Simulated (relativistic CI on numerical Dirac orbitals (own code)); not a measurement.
# Energy levels of Cn¹⁰¹⁺

Calculated at this level of theory: Dirac-Coulomb-Breit CI, KLI orbitals optimised for each configuration, QED by a radiative potential, unscaled Slater integrals (own radial code, finite nucleus).

CI space (outside the closed core [Ne]): 3s, 3p, 3d, 4s, 4p, 4d, 4f, 5s, 5p, 5d, 5f, 5g, 6s, 6p, 6d, 7s, 7p. Levels of other configurations are missing.

The lowest level is 3s ²S1/2, with 100 % of that term; Hund's rules for 3s give ²S with J = 1/2, in agreement.

| No. | Configuration | Term | J | E (eV) | % | Next component (%) | Landé g | jj configuration (%) |
| --- | --- | --- | --- | --- | --- | --- | --- | --- |
| 1 | 3s | ²S | 1/2 | 0.0 | 100 |  | 1.948 | 3s (100) |
| 2 | 3p | ²P° | 1/2 | 302.8 | 100 |  | 0.611 | 3p1/2 (100) |
| 3 | 3p | ²P° | 3/2 | 3383.8 | 100 |  | 1.298 | 3p3/2 (100) |
| 4 | 3d | ²D | 3/2 | 3695.2 | 100 |  | 0.764 | 3d3/2 (100) |
| 5 | 3d | ²D | 5/2 | 4256.5 | 100 |  | 1.167 | 3d5/2 (100) |
| 6 | 4s | ²S | 1/2 | 9538.1 | 100 |  | 1.973 | 4s (100) |
| 7 | 4p | ²P° | 1/2 | 9659.1 | 100 |  | 0.637 | 4p1/2 (100) |
| 8 | 4p | ²P° | 3/2 | 10912.5 | 100 |  | 1.314 | 4p3/2 (100) |
| 9 | 4d | ²D | 3/2 | 11029.9 | 100 |  | 0.780 | 4d3/2 (100) |
| 10 | 4d | ²D | 5/2 | 11272.7 | 100 |  | 1.182 | 4d5/2 (100) |
| 11 | 4f | ²F° | 5/2 | 11325.2 | 100 |  | 0.839 | 4f5/2 (100) |
| 12 | 4f | ²F° | 7/2 | 11432.2 | 100 |  | 1.125 | 4f7/2 (100) |
| 13 | 5s | ²S | 1/2 | 13685.0 | 100 |  | 1.984 | 5s (100) |
| 14 | 5p | ²P° | 1/2 | 13744.2 | 100 |  | 0.648 | 5p1/2 (100) |
| 15 | 5p | ²P° | 3/2 | 14368.6 | 100 |  | 1.321 | 5p3/2 (100) |
| 16 | 5d | ²D | 3/2 | 14425.8 | 100 |  | 0.787 | 5d3/2 (100) |
| 17 | 5d | ²D | 5/2 | 14550.8 | 100 |  | 1.189 | 5d5/2 (100) |
| 18 | 5f | ²F° | 5/2 | 14577.3 | 100 |  | 0.845 | 5f5/2 (100) |
| 19 | 5f | ²F° | 7/2 | 14632.5 | 100 |  | 1.132 | 5f7/2 (100) |
| 20 | 5g | ²G | 7/2 | 14635.8 | 100 |  | 0.877 | 5g7/2 (100) |
| 21 | 5g | ²G | 9/2 | 14668.1 | 100 |  | 1.100 | 5g9/2 (100) |
| 22 | 6s | ²S | 1/2 | 15842.6 | 100 |  | 1.990 | 6s (100) |
| 23 | 6p | ²P° | 1/2 | 15875.7 | 100 |  | 0.654 | 6p1/2 (100) |
| 24 | 6p | ²P° | 3/2 | 16229.7 | 100 |  | 1.325 | 6p3/2 (100) |
| 25 | 6d | ²D | 3/2 | 16261.9 | 100 |  | 0.791 | 6d3/2 (100) |
| 26 | 6d | ²D | 5/2 | 16334.2 | 100 |  | 1.192 | 6d5/2 (100) |
| 27 | 7s | ²S | 1/2 | 17103.5 | 100 |  | 1.994 | 7s (100) |
| 28 | 7p | ²P° | 1/2 | 17123.9 | 100 |  | 0.657 | 7p1/2 (100) |
| 29 | 7p | ²P° | 3/2 | 17343.3 | 100 |  | 1.328 | 7p3/2 (100) |

Energies count from the lowest computed level; ° marks odd parity. Filled j subshells are mostly left out of the jj labels.

The mean weight of the leading LS term, summed over parents, in these 29 levels is 100 %, and that of the leading jj configuration (from the same eigenvectors) 100 %.

At this charge energies of transitions that change n are usually good to better than 1 %, and those within a shell (Δn = 0) to a few per cent.

Run time: the run behind this needed 0.95 s (wall time) on one thread (processor not recorded).
